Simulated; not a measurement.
Reactions of AlCl$_{2}$HSe, SMILES `[Cl][Al]([Cl])[SeH]`.

Isolated molecules relaxed with PBE0-D4/def2-TZVP; ΔE leaves out vibrations. CCSD(T)/CBS is the MP2 limit (def2-TZVPP, def2-QZVPP) plus CCSD(T) − MP2 in def2-TZVPP, frozen cores. This one scheme is used for every species. For Ga, Ge, Se outer-core shells are correlated without core-valence functions, which leaves a few kJ/mol of doubt a bond. Scalar relativity is left out up to krypton. One conformer a species, not always the lowest. Close contacts that the SMILES don't draw, and that count in the energies: Se···Al 2.74 Å in `[OH][Al]([F])[CH2][SeH]`.

(1) Order these by ΔE at CCSD(T)/CBS, lowest first. (Estimate.)
A. `[Cl][Al]([Cl])[SeH]` + `CC[O][GeH]([F])[F]` → `CC[O][Al]([Cl])[Cl]` + `[F][GeH]([F])[SeH]`
B. `[Cl][Al]([Cl])[SeH]` + `[CH3][Al]([OH])[F]` → `[OH][Al]([F])[CH2][SeH]` + `[Cl][AlH][Cl]`
C. `[Cl][Al]([Cl])[SeH]` + `N#[C][Ga]([F])[F]` → `[F][Ga]([F])[SeH]` + `N#[C][Al]([Cl])[Cl]`
D. `[Cl][Al]([Cl])[SeH]` + `C1OCS1` → `[SeH]C1OCS1` + `[Cl][AlH][Cl]`
E. `[Cl][Al]([Cl])[SeH]` + H₂S → `[SH][Al]([Cl])[Cl]` + H₂Se
F. `[Cl][Al]([Cl])[SeH]` + NH₃ → `[NH2][Al]([Cl])[Cl]` + H₂Se
G. `[Cl][Al]([Cl])[SeH]` + `OPO` → `OP(O)[SeH]` + `[Cl][AlH][Cl]`

Largest T1 diagnostic: 0.015, for `N#[C][Ga]([F])[F]`.

## Answers

(1) A (-0.26 eV), C (-0.18 eV), E (+0.09 eV), F (+0.28 eV), G (+0.96 eV), D (+1.57 eV), B (+1.70 eV).

Wall times of runs on species here: PBE0-D4/def2-TZVP vibrational analysis (18 runs), 2.9 s to 3.1 min each. They ran on 2 to 4 threads of various AMD EPYC, Arm Neoverse and Intel Xeon processors (where recorded), plus one NVIDIA H100 GPU for 2 of the runs. Some shared hosts and GPUs; development build.
